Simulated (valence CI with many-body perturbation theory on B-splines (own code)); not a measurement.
## Which ion has this spectrum?

A relativistic CI+MBPT calculation for an atom or ion with 82 electrons gives these levels (eV):

| J | Parity | E | g |
| --- | --- | --- | --- |
| 4 | even | 0.000 | 0.77 |
| 2 | even | 2.606 | 0.86 |
| 5 | even | 7.897 | 0.94 |
| 0 | even | 8.277 |  |
| 4 | even | 9.497 | 0.96 |
| 1 | even | 9.955 | 0.25 |
| 6 | even | 10.407 | 0.97 |
| 3 | even | 10.844 | 0.96 |
| 2 | even | 10.950 | 0.77 |
| 7 | even | 10.956 | 0.99 |
| 3 | even | 11.245 | 1.06 |
| 8 | even | 11.329 | 1.00 |
| 2 | even | 12.038 | 1.32 |
| 4 | odd | 12.998 | 0.68 |

The energies are calculated, and their last digits are not significant.

Task: Which is it?
A. Mc33+
B. Nh31+
C. Fl32+
D. Rg29+

Result: C. Fl32+, ground level (5f5/2^4) J=4.

Cost: the run behind this needed 7.2 min (wall time) on one thread of Arm Neoverse V1. The host was shared, so the time is rough.
